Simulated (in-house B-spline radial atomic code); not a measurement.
# Binding energies in the curium ion Cm⁶⁺

NIST's tabulated ground configuration is [Rn] 5f4; each binding energy is the energy of the ion with one electron taken from that subshell, relaxed, less that of the parent. Level of theory: Dirac-Hartree-Fock, average of configuration, Fermi nucleus of rms radius 5.81532 fm; calculated with an all-electron radial atomic-structure program (B-spline basis). Energies include first-order Breit, QED and recoil terms.

| subshell | X-ray name | binding energy (eV) | -ε (eV) | relaxation (eV) |
| --- | --- | --- | --- | --- |
| 1s | K | 128322 | 129284.7 | 106.4 |
| 2s | L1 | 24625.9 | 24810.2 | 62.7 |
| 2p1/2 | L2 | 23746 | 23937.0 | 68.9 |
| 2p3/2 | L3 | 19063.9 | 19193.0 | 61.9 |
| 3s | M1 | 6440.7 | 6501.6 | 34.7 |
| 3p1/2 | M2 | 6042 | 6103.9 | 36.4 |
| 3d3/2 | M4 | 4322.1 | 4368.1 | 36.5 |
| 3d5/2 | M5 | 4107.2 | 4149.0 | 35.3 |
| 4s | N1 | 1786.3 | 1808.2 | 15.4 |
| 4p3/2 | N3 | 1308.1 | 1324.4 | 13.6 |
| 4d3/2 | N4 | 1018.8 | 1034.3 | 14.0 |
| 4d5/2 | N5 | 965.3 | 979.5 | 13.4 |
| 5s | O1 | 482.5 | 489.5 | 5.5 |
| 5p1/2 | O2 | 406.9 | 413.5 | 5.2 |
| 5p3/2 | O3 | 333.6 | 338.4 | 4.3 |
| 5d3/2 | O4 | 219 | 222.9 | 3.7 |
| 5d5/2 | O5 | 207.8 | 211.2 | 3.5 |
| 6s | P1 | 137.6 | 138.8 | 0.9 |
| 6p1/2 | P2 | 110.6 | 111.6 | 0.8 |
| 6p3/2 | P3 | 94.96 | 95.59 | 0.55 |
| 5f | - | 87.18 | 88.96 | 1.96 |

Relaxation = -ε minus the binding energy without Breit, QED and recoil terms.

Emission lines follow as differences of binding energies, with λ = 12398.42 eV·Å / E:

```json
{"line": "K-L3", "holes": "1s → 2p3/2", "energy (eV)": "109258.3", "wavelength (Å)": "0.11348"}
{"line": "K-L2", "holes": "1s → 2p1/2", "energy (eV)": "104576.2", "wavelength (Å)": "0.11856"}
{"line": "L3-M5", "holes": "2p3/2 → 3d5/2", "energy (eV)": "14956.7", "wavelength (Å)": "0.82895"}
{"line": "L2-M4", "holes": "2p1/2 → 3d3/2", "energy (eV)": "19423.9", "wavelength (Å)": "0.63831"}
{"line": "L3-M1", "holes": "2p3/2 → 3s", "energy (eV)": "12623.2", "wavelength (Å)": "0.98219"}
{"line": "L2-N4", "holes": "2p1/2 → 4d3/2", "energy (eV)": "22727.2", "wavelength (Å)": "0.54553"}
```

Q: What screening constant σ does Moseley's law, E = (3/4)·13.6057 eV·(Z - σ)², need for K-L3?

A: σ = -7.48.

Moseley's non-relativistic formula needs a falling, then negative, screening constant for heavy elements, because relativity binds the 1s electron more strongly than the formula allows.

Q: What does it cost to remove both a 4s and a 5p3/2 electron?

A: 2148.6 eV, which is 28.63 eV more than the two single binding energies together.

Q: What does it cost to remove both a 4d5/2 and a 6p1/2 electron?

A: 1094.2 eV, which is 18.34 eV more than the two single binding energies together.

Q: What does it cost to remove both a 4p3/2 and a 5p1/2 electron?

A: 1746 eV, which is 31.06 eV more than the two single binding energies together.

Run times: 39 timed runs behind this took 1.6 to 2.1 s of wall time each (median 1.7 s), on one thread (processor not recorded).
